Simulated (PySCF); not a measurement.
A series of related compounds

GIAO PBE0/pcSseg-1 with x2c-TZVPall-2c (s decontracted) on the heavy atoms, X2C, PBE0-D3(BJ)/def2-SVP geometries, gas phase, PySCF. M is the heaviest atom of each compound, L the lightest kind of atom bonded to it; the spin change is spin–orbit less spin-free X2C; one conformer each, equivalent atoms averaged; a dash stands where the basis or a missing run makes a value unusable.

Known, with spin–orbit coupling:
| compound | M | σ(M), ppm | δ(M), ppm (reference) | L | σ(L), ppm | spin change at L, ppm | size of Vzz(M), au | ρ(M) less the first compound's, bohr⁻³ |
| --- | --- | --- | --- | --- | --- | --- | --- | --- |
| Pt(allyl)Me(PH3) | Pt | 8445 | -6059 (PtCl6(2-)) | C | 127.0 | +2.7 | 4.65 | – |

Q: Order these by σ(Pt) at this level, least shielded first.
A. Pt(allyl)I(PH3)
B. Pt(allyl)Cl(PH3)
C. Pt(allyl)Br(PH3)

A: B (8181 ppm), C (8428 ppm), A (8826 ppm).

All values:
```tsv
compound	M	σ(M), ppm	δ(M), ppm (reference)	L	σ(L), ppm	spin change at L, ppm	size of Vzz(M), au	ρ(M) less the first compound's, bohr⁻³
Pt(allyl)Br(PH3)	Pt	8428	-6042 (PtCl6(2-))	C	128.8	+7.8	2.90	-12.7
Pt(allyl)Cl(PH3)	Pt	8181	-5794 (PtCl6(2-))	C	130.3	+7.9	2.93	-12.7
Pt(allyl)I(PH3)	Pt	8826	-6440 (PtCl6(2-))	C	126.6	+7.8	2.94	-12.8
```

Run times: 8 timed runs behind this (inputs of 14 to 17 atoms) took 2.6 to 42 min of wall time each (median 10 min), on one thread of various Arm Neoverse processors. The hosts were shared with other jobs.
